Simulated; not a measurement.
Consider the cleavage of the Si–Al bond: `[CH3][AlH][SiH](C)S` + NH₃ → `C[SiH](N)S` + `[CH3][AlH2]`.

Calculated with an electronic-structure code (gas phase, PBE0-D4/def2-TZVP geometries, no zero-point term in ΔE). CCSD(T)/CBS adds triple-zeta CCSD(T) − MP2 to the extrapolated MP2 energy (def2 sets, frozen cores). This one scheme is used for every species. Each species was taken in one conformer, which may not be the lowest.

```json
{"species": "`[CH3][AlH][SiH](C)S`", "CCSD(T)/CBS(def2) energy (Eh)": "-1010.42810"}
{"species": "NH₃", "CCSD(T)/CBS(def2) energy (Eh)": "-56.50880"}
{"species": "`C[SiH](N)S`", "CCSD(T)/CBS(def2) energy (Eh)": "-783.89968"}
{"species": "`[CH3][AlH2]`", "CCSD(T)/CBS(def2) energy (Eh)": "-283.05813"}
```

(1) Work out ΔE.

Largest T1 diagnostic among the species: 0.011.

## Answers

(1) ΔE = (-783.89968) + (-283.05813) − (-1010.42810) − (-56.50880) = -0.02091 Eh = -0.57 eV.

From PBE to PBE0 (25 % exact exchange), in def2-TZVPP and without D4, ΔE moves by −0.07 eV. In def2-TZVPP, CCSD(T) changes the Hartree–Fock value by +0.21 eV (the triples alone add +0.03 eV) and MP2 changes it by +0.13 eV.

Wall times of runs on species here (4 to 14 atoms): PBE0-D4/def2-TZVPP single point (4 runs), 0.46 to 4.2 s each; CCSD(T)/def2-TZVPP single point (4 runs), 1.6 s to 13 min each. They ran on 2 to 4 threads of AMD EPYC 7R13 or Arm Neoverse V2 (where recorded). Some hosts were shared with other jobs. The program was a development build.
